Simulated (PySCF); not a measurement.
Isomers of C5H12OSi3, mass 172.020 u with the commonest isotopes. Theory: PBE0/pcSseg-1 in PySCF (dipole) on a GFN2-xTB geometry, gas phase. One conformer each, none proved a minimum here; rigid rotors.

Task: Order these by out-of-plane moment Σ m c² = (Ia + Ib − Ic)/2, largest first.
A. `[CH:1]#[C:2][SiH2:3][Si@H:4]1[CH2:5][C@H:6]([O:7][SiH3:8])[CH2:9]1` with C2–Si3–Si4–C5 -50°, C5–C6–O7–Si8 -179°, Si3–Si4–C5–C6 98°, Si4–C5–C6–O7 139°, C5–C6–C9–Si4 -17°, Si3–Si4–C9–C6 -98°
B. `[SiH3]C([SiH3])([SiH3])C1=CC=CO1`
C. `[O:1]=[C:2]1[SiH2:3][SiH2:4][SiH2:5][C@@H:6]1[CH:7]1[CH2:8][CH2:9]1` with Si5–C6–C7–C8 161°, O1–C2–Si3–Si4 126°, C2–Si3–Si4–Si5 8°, Si3–Si4–Si5–C6 16°, Si4–Si5–C6–C7 77°

Result: B (167.46 u·Å²), C (143.21 u·Å²), A (59.46 u·Å²).

Task: Order these by rotational constant C, largest first.
A. `[CH:1]#[C:2][SiH2:3][Si@H:4]1[CH2:5][C@H:6]([O:7][SiH3:8])[CH2:9]1` with C2–Si3–Si4–C5 -50°, C5–C6–O7–Si8 -179°, Si3–Si4–C5–C6 98°, Si4–C5–C6–O7 139°, C5–C6–C9–Si4 -17°, Si3–Si4–C9–C6 -98°
B. `[O:1]=[C:2]1[SiH2:3][SiH2:4][SiH2:5][C@@H:6]1[CH:7]1[CH2:8][CH2:9]1` with Si5–C6–C7–C8 161°, O1–C2–Si3–Si4 126°, C2–Si3–Si4–Si5 8°, Si3–Si4–Si5–C6 16°, Si4–Si5–C6–C7 77°
C. `c1cc(C([SiH3])([SiH3])[SiH3])oc1`

Result: C (731.6 MHz), B (691.2 MHz), A (417.8 MHz).

Task: Order these by dipole moment, smallest first.
A. `[O:1]=[C:2]1[SiH2:3][SiH2:4][SiH2:5][C@@H:6]1[CH:7]1[CH2:8][CH2:9]1` with Si5–C6–C7–C8 161°, O1–C2–Si3–Si4 126°, C2–Si3–Si4–Si5 8°, Si3–Si4–Si5–C6 16°, Si4–Si5–C6–C7 77°
B. `[SiH3]C([SiH3])([SiH3])C1=CC=CO1`
C. `[CH:1]#[C:2][SiH2:3][Si@H:4]1[CH2:5][C@H:6]([O:7][SiH3:8])[CH2:9]1` with C2–Si3–Si4–C5 -50°, C5–C6–O7–Si8 -179°, Si3–Si4–C5–C6 98°, Si4–C5–C6–O7 139°, C5–C6–C9–Si4 -17°, Si3–Si4–C9–C6 -98°

Result: C (0.75 D), B (0.93 D), A (2.84 D).

```tsv
SMILES	point group	Ia (u·Å²)	Ib (u·Å²)	Ic (u·Å²)	κ	μa (D)	μb (D)	μc (D)
C#C[SiH2][Si@H]1C[C@H](O[SiH3])C1	C1	296.08	1032.56	1209.71	-0.89	0.48	0.37	0.44
O=C1[SiH2][SiH2][SiH2][C@@H]1C1CC1	C1	404.18	613.39	731.16	-0.53	0.57	1.99	1.95
[SiH3]C([SiH3])([SiH3])c1ccco1	C1	386.99	638.72	690.78	-0.79	0.77	0.51	0.04
```

Run times: 3 timed runs behind this (PBE0/pcSseg-1 NMR shielding; inputs of 21 atoms) took 57 s to 2.7 min of wall time each, on one thread of various Arm Neoverse and Intel Xeon processors. The hosts were shared with other jobs.
